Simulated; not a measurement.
Reactions of CH5BClFSi, SMILES `C[SiH2]B(F)Cl`.

Gas-phase electronic energies from the program, PBE0-D4/def2-TZVP geometries. CCSD(T)/CBS adds triple-zeta CCSD(T) − MP2 to the extrapolated MP2 energy (def2 sets, frozen cores). This one scheme is used for every species. Functionals use def2-TZVPP. For Br, Ga, Ge outer-core shells are correlated without core-valence functions, which leaves a few kJ/mol of doubt a bond. Scalar relativity is left out up to krypton. Each species was taken in one conformer, which may not be the lowest.

```
                                                                     reaction  PBE0-D4 (kJ/mol)  r2SCAN-D4 (kJ/mol)  CCSD(T)/CBS(def2) (kJ/mol)
  `C[SiH2]B(F)Cl` + `[F][Ga]([Cl])[Br]` → `FB(Cl)Br` + `C[SiH2][Ga]([F])[Cl]`                -7                  -7                          -5
                              `C[SiH2]B(F)Cl` + `NO` → `NB(F)Cl` + `C[SiH2]O`              -448                -461                        -466
`C[SiH2]B(F)Cl` + `C=[C](C)[AlH][CH3]` → `[CH3][AlH][SiH2]C` + `C=C(C)B(F)Cl`               -43                 -40                         -37
          `C[SiH2]B(F)Cl` + `C=C(C)C(N)=O` → `C[SiH2]B(N)F` + `C=C(C)C(=O)Cl`                13                   9                          10
                            `C[SiH2]B(F)Cl` + `CCO` → `CCOB(F)Cl` + `C[SiH3]`              -153                -161                        -159
`C[SiH2]B(F)Cl` + `F[SiH](Cl)C[SiH3]` → `C[SiH2]B(F)F` + `[SiH3]C[SiH](Cl)Cl`               -21                 -17                         -17
  `C[SiH2]B(F)Cl` + `O[SiH2][NH][ZnH]` → `O[SiH2]B(F)Cl` + `C[SiH2][NH][ZnH]`                28                  29                          29
           `C[SiH2]B(F)Cl` + `C[S][Ge][SH]` → `C[SiH2]B(F)S` + `C[S][Ge][Cl]`                -8                  -8                          -6
```

Largest T1 diagnostic: 0.014, for `O[SiH2][NH][ZnH]`.

Wall times of runs on species here (4 to 14 atoms): PBE0-D4/def2-TZVPP single point (25 runs), 0.51 to 6.5 s each on 2 to 4 threads; PBE0-D4/def2-TZVP vibrational analysis (19 runs), 9 s to 4 min each on 2 to 4 threads, plus one NVIDIA H100 GPU for one of the runs. They ran on various AMD EPYC, Arm Neoverse and Intel Xeon processors (where recorded). Some hosts and some GPUs were shared, so the times are rough. The program was a development build.
